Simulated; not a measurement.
trans-MnBr(phosphinine)(CO)4 (C₉H₅BrMnO₄P). Total charge 0; singlet. Geometry PBE-D4/def2-SVP, basis def2-TZVP.

```xyz
21

Br    2.6153    2.0763   -3.0594
C    -0.3349    0.3265    1.7981
C    -1.1790   -0.3994    2.6469
C    -1.9216   -1.5238    2.2465
C    -1.8852   -2.0315    0.9363
C    -1.1189   -1.4807   -0.0978
C     2.6387   -0.1429   -1.0535
C    -0.1321    2.1316   -1.8777
C     0.6257   -0.2186   -2.6966
C     1.7814    2.1280   -0.1176
Mn    1.1591    0.9195   -1.3552
O     3.5746   -0.7971   -0.8797
O    -0.9261    2.8984   -2.2178
O     0.2895   -0.9367   -3.5397
O     2.1714    2.8885    0.6629
P    -0.1087   -0.0870    0.1274
H     0.2110    1.2000    2.1878
H    -1.2661   -0.0629    3.6934
H    -2.5568   -2.0279    2.9897
H    -2.4962   -2.9197    0.7043
H    -1.1410   -1.9407   -1.0981
```

| run | HOMO (eV) | LUMO (eV) |
| --- | --- | --- |
| A | -6.74 | -2.15 |
| B | -5.84 | -2.77 |
| C | -5.60 | -3.01 |
| D | -5.83 | -2.86 |

Single mean-field runs in def2-TZVP are fitted with def2-universal-jkfit. No other spin state of charge 0 was run. Another isomer (singlet) lies 0.26 eV lower at PBE0-D4/def2-TZVP; other spin states weren't run for this one.

Q: The runs used B97M-V, PBE, PBE0, r2SCAN. Estimate which is which.

A: A PBE0 (25 % exact exchange); B B97M-V (0 % exact exchange); C PBE (0 % exact exchange); D r2SCAN (0 % exact exchange). Exact exchange lowers occupied and raises empty levels; among semilocal functionals meta-GGAs tend to open the gap a little, and such runs are hard to tell apart. The gap grows from 2.59 eV (PBE) to 4.58 eV (PBE0). The restricted singlet is unstable towards broken spin symmetry in Hartree–Fock (as tested in another run); at PBE0-D4/def2-TZVP, B97M-V/def2-TZVP, PBE-D4/def2-TZVP, r2SCAN-D4/def2-TZVP this wasn't settled.

Wall time of the runs with 21 atoms in the input: PBE0-D4/def2-TZVP single point, 2.9 s; PBE-D4/def2-TZVP single point, 3.4 s; r2SCAN-D4/def2-TZVP single point, 3.5 s; B97M-V/def2-TZVP single point, 7.5 s. They ran on one NVIDIA H100 GPU, with 2 threads of AMD EPYC 7R13. Launch command: `dft run in.yaml --threads 2 --pin off --events-out ev --progress --plain --max-ram 31744MiB --backend cuda --devices 0, --max-vram 18GiB`. Each time covers all that its run computed. The hosts and some GPUs were shared with other jobs. The program was a development build.
